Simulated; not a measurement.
The numbers below are computed, except where a source is named.
Q: Species: Rg. Configuration: [Rn] 5f14 6d10 7s1 (a chosen configuration; the ground configuration is not known). Code: a radial shooting solver on a logarithmic mesh with Libxc functionals. Model: Dirac Kohn-Sham, PBEsol, spin-unpolarised, spherical densities, point nucleus. Some entries of the table are withheld. Estimate them.

orbital  occ.  eigenvalue (hartree)  r(max) (bohr)
1s1/2       2                   (1)       0.005328
2s1/2       2             -1398.368        0.03500
2p1/2       2             -1353.645        0.02306
2p3/2       4             -973.2633        0.03496
3s1/2       2             -373.0754            (2)
3p1/2       2             -353.3529        0.09214
3p3/2       4             -261.5349         0.1152
3d3/2       4             -233.8873        0.08714
3d5/2       6             -218.1180        0.09278
4s1/2       2             -105.6911         0.2237
4p1/2       2             -96.47389         0.2186
4p3/2       4             -70.42030         0.2610
4d3/2       4             -57.02499         0.2470
4d5/2       6             -52.80516         0.2579
4f5/2       6                   (3)            (4)
4f7/2       8                   (5)            (6)
5s1/2       2             -26.95013         0.4464
5p1/2       2             -22.94064            (7)
5p3/2       4             -15.53656            (8)
5d3/2       4              -9.96857         0.5509
5d5/2       6              -8.92278         0.5736
6s1/2       2              -4.64409         0.8904
6p1/2       2              -3.24922            (9)
5f5/2       6              -2.40106         0.6215
5f7/2       8              -2.18719         0.6343
6p3/2       4              -1.76851           (10)
7s1/2       1              -0.31596          2.146
6d3/2       4              -0.30039          1.397
6d5/2       6              -0.20015          1.493

A: 
(1) 1s1/2 eigenvalue (hartree): -6912.652
(2) 3s1/2 r(max) (bohr): 0.1009
(3) 4f5/2 eigenvalue (hartree): -35.20861
(4) 4f5/2 r(max) (bohr): 0.2110
(5) 4f7/2 eigenvalue (hartree): -33.97236
(6) 4f7/2 r(max) (bohr): 0.2156
(7) 5p1/2 r(max) (bohr): 0.4520
(8) 5p3/2 r(max) (bohr): 0.5321
(9) 6p1/2 r(max) (bohr): 0.9400
(10) 6p3/2 r(max) (bohr): 1.140

Cost: the calculation behind this took 0.26 s of wall time on one thread (processor not recorded).
